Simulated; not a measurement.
Species: N2H2, charge 0, singlet. A triplet may lie lower; no result for it is given here. N2H2 (SMILES [N]N).
wB97X-D3(BJ)/def2-SVP geometry:
```xyz
4

N      0.3335     0.1461    -0.6621
N     -0.2015    -0.0883     0.4000
H      0.2663     0.0180     1.3328
H     -1.1904    -0.4228     0.5017
```

Hartree-Fock and CCSD(T) correlation energies in hartree. UHF or UKS for unpaired electrons; spin-orbit terms are left out. Correlated methods leave the cores frozen. No relativity. The restricted determinant of H2N2 ([N]N, singlet) is unstable towards broken spin symmetry in at least one set run.

```
basis    X       E(HF)  E(corr, CCSD(T))
-------  -  ----------  ----------------
cc-pVTZ  3  -110.00820          -0.42859
cc-pVQZ  4  -110.01679          -0.45449
cc-pV5Z  5  -110.01908          withheld
```

Q: Fit E(corr) = E∞ + A/X³ to X = 3 and 4, predict X = 5, and compare with the run.

A: A = (-0.42859 - (-0.45449))/(1/27 - 1/64) = 1.2096; E∞ = -0.45449 - A/64 = -0.47339; at X = 5, E∞ + A/125 = -0.46371. The run gave -0.46338, 0.33 mEh above the prediction. The same form on X = 4 and 5 gives E∞ = -0.47271, 0.68 mEh above the first estimate.
